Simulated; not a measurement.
CuI, charge -1, sextet, at a GFN2-xTB geometry of the parent state (such geometries of metal compounds can be far from the true shape) (the sextet is an excited high-spin state set on purpose; the ground state of the anion is a doublet) (core potentials on I) (a gas-phase anion, which may not be bound at this level).

Here is a job for the program.
Input:
```yaml
crystal:
  periodic: [false, false, false]
  atoms:
    - {symbol: Cu, position_ang: [-0.00000000, -0.00000000, -1.64845868]}
    - {symbol: I, position_ang: [0.00000000, 0.00000000, 0.90198683]}
basis:
  gaussian:
    orbitals: def2-SVP
hamiltonian:
  xc: {name: SVWN5}
total_charge: -1
magnetization: {spin_polarized: true, initial_magnetization: 5}
```

What is the computed total energy (unnamed code with SVWN5/def2-SVP)?

-1934.414414 Ha

Predict the number of basis functions from SVWN5/def2-SVP.

57

What <S^2> does SVWN5/def2-SVP give?

8.751

A gas-phase anion may not be bound at this level; its values then depend on the basis.
